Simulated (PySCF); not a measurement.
Job file and geometry (Å, from GFN2-xTB) of an NMR shielding run on `C#[C][GeH2][CH2]BC1CC1`, C$_{6}$H$_{11}$BGe, GIAO PBE0/pcSseg-1 NMR shielding, non-relativistic, gas phase (PySCF); density fitting, a coarse starting grid and PySCF grid level 2 are the driver's defaults:

```
$ OMP_NUM_THREADS=1 python probes_run.py task.json out

{"job": {"kind": "nmr", "xc": "PBE0", "basis": "pcSseg-1"}, "charge": 0, "multiplicity": 1}
C      2.332168     2.032429    -0.560714
C      2.253521     1.081510     0.171653
Ge     2.125291    -0.450276     1.288920
C      0.791537    -1.741257     0.582682
B     -0.611562    -1.066176     0.637568
C     -1.040411    -0.105030    -0.492041
C     -1.818947     1.155213    -0.144186
C     -2.501619     0.059845    -0.869868
H      2.401567     2.868733    -1.197285
H      1.820706     0.039936     2.678637
H      3.499030    -1.079398     1.318639
H      0.880932    -2.645375     1.186056
H      1.122525    -1.972745    -0.431634
H     -1.316196    -1.231520     1.562166
H     -0.354824     0.028349    -1.324880
H     -2.069424     1.319252     0.892640
H     -1.563189     2.058038    -0.677987
H     -2.734712     0.193011    -1.915906
H     -3.226197    -0.535289    -0.334820
```

Problem. What does the program print?

Solution. 
```
coarse grid: 70872 points
cycle   1  E = -2336.0598039300  dE =  2.168e-01  |g| = 9.981e-01  |ddm| = 4.065e+00
cycle   2  E = -2336.0216154602  dE =  3.819e-02  |g| = 1.057e+00  |ddm| = 1.390e+00
cycle   3  E = -2336.1721439002  dE = -1.505e-01  |g| = 8.864e-02  |ddm| = 8.307e-01
cycle   4  E = -2336.1731277028  dE = -9.838e-04  |g| = 4.520e-02  |ddm| = 9.574e-02
cycle   5  E = -2336.1735717605  dE = -4.441e-04  |g| = 1.639e-02  |ddm| = 4.143e-02
cycle   6  E = -2336.1736372817  dE = -6.552e-05  |g| = 4.356e-03  |ddm| = 1.432e-02
cycle   7  E = -2336.1736419805  dE = -4.699e-06  |g| = 7.925e-04  |ddm| = 4.017e-03
final grid: 150592 points
cycle   8  E = -2336.1736356650  dE = -2.948e-08  |g| = 9.490e-04  |ddm| = 3.057e-03
cycle   9  E = -2336.1736354932  dE =  1.718e-07  |g| = 1.259e-03  |ddm| = 2.044e-03
cycle  10  E = -2336.1736358917  dE = -3.985e-07  |g| = 6.669e-05  |ddm| = 1.162e-03
cycle  11  E = -2336.1736358929  dE = -1.128e-09  |g| = 1.681e-05  |ddm| = 8.445e-05
cycle  12  E = -2336.1736358929  dE = -3.547e-11  |g| = 4.452e-06  |ddm| = 1.321e-05
converged SCF energy = -2336.1736358929

GIAO shielding tensors (ppm)
atom      isotropic    diamagn.    paramagn.     s11        s22        s33       span
  0 C       82.835     261.519    -178.684     -3.073     -0.561    252.140    255.213
  1 C       98.783     269.195    -170.412     -0.647      6.064    290.931    291.579
  2 Ge    1540.502    2753.250   -1212.748   1448.464   1546.193   1626.850    178.386
  3 C      165.985     254.955     -88.970    138.242    174.294    185.419     47.178
  4 B       19.722     190.738    -171.016    -57.806      1.539    115.433    173.239
  5 C      168.339     252.475     -84.135    117.737    172.437    214.844     97.107
  6 C      175.934     251.672     -75.737    148.299    178.794    200.710     52.411
  7 C      175.659     255.586     -79.926    150.499    176.960    199.519     49.020
  8 H       29.933      34.430      -4.497     24.146     25.223     40.430     16.284
  9 H       27.500      28.094      -0.594     21.381     22.014     39.105     17.724
 10 H       27.144      26.621       0.523     20.188     22.036     39.210     19.022
 11 H       30.161      29.532       0.629     25.579     27.085     37.819     12.240
 12 H       29.851      32.462      -2.611     26.227     27.575     35.750      9.523
 13 H       25.132      31.711      -6.579     19.863     27.181     28.353      8.490
 14 H       30.737      36.241      -5.504     24.754     29.973     37.483     12.729
 15 H       30.923      32.197      -1.273     26.147     27.004     39.618     13.471
 16 H       30.627      32.553      -1.926     25.334     27.046     39.501     14.168
 17 H       30.612      31.396      -0.785     24.751     26.927     40.157     15.405
 18 H       30.822      31.382      -0.560     24.802     27.371     40.291     15.489
```

Relativistic effects, spin–orbit coupling among them, are left out; they matter for Ge and for the light atoms bonded to it.

Size and cost of the density-fitted run: 215 basis functions, 120 s wall time on 1 thread of an Intel Xeon, shared host; peak memory 1 GiB.
